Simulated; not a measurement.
Reactions of `C#CCOCF`.

Calculated with an electronic-structure code (gas phase, PBE0-D4/def2-TZVP geometries, no zero-point term in ΔE). CBS: MP2 limit from def2 TZ/QZ plus the TZ coupled-cluster correction, frozen cores. This one scheme is used for every species. DFT in def2-TZVPP. For Ge outer-core shells are correlated without core-valence functions, which leaves a few kJ/mol of doubt a bond. Scalar relativity is left out up to krypton. Each species was taken in one conformer, which may not be the lowest. Close contacts that the SMILES don't draw, and that count in the energies: Al···F 2.00 Å in `FC[S][AlH2]`.

```tsv
reaction	CCSD(T)/CBS(def2) (kcal/mol)
`C#CCOCF` + `F[SiH2]Cl` → `C#CC[SiH](F)Cl` + `OCF`	?
`C#CCOCF` + `[NH2][GeH3]` → `C#[C][GeH2][NH2]` + `COCF`	-11.7
`C#CCOCF` + SiH₄ → `FCOC[SiH3]` + `C#C`	-0.1
`C#CCOCF` + `CC(O)F` → `C#COC(C)F` + `COCF`	20.5
`C#CCOCF` + `[AlH2][SH]` → `FC[S][AlH2]` + `C#CCO`	?
`C#CCOCF` + `[OH][AlH][OH]` → `[OH][AlH][O]CF` + `C#CCO`	2.3
```

(1) Fill in the missing values. (Best estimate.)

Largest T1 diagnostic: 0.013, for `C#C`.

## Answers

(1) The calculation gave: `C#CCOCF` + `F[SiH2]Cl` → `C#CC[SiH](F)Cl` + `OCF`: -22.5 kcal/mol; `C#CCOCF` + `[AlH2][SH]` → `FC[S][AlH2]` + `C#CCO`: +1.8 kcal/mol.

Wall times of runs on species here (4 to 12 atoms): PBE0-D4/def2-TZVPP single point (17 runs), 0.4 to 10 s each; PBE0-D4/def2-TZVP vibrational analysis (13 runs), 6 s to 3.9 min each. They ran on 2 to 4 threads of various AMD EPYC, Arm Neoverse and Intel Xeon processors (where recorded). Some hosts were shared with other jobs. The program was a development build.
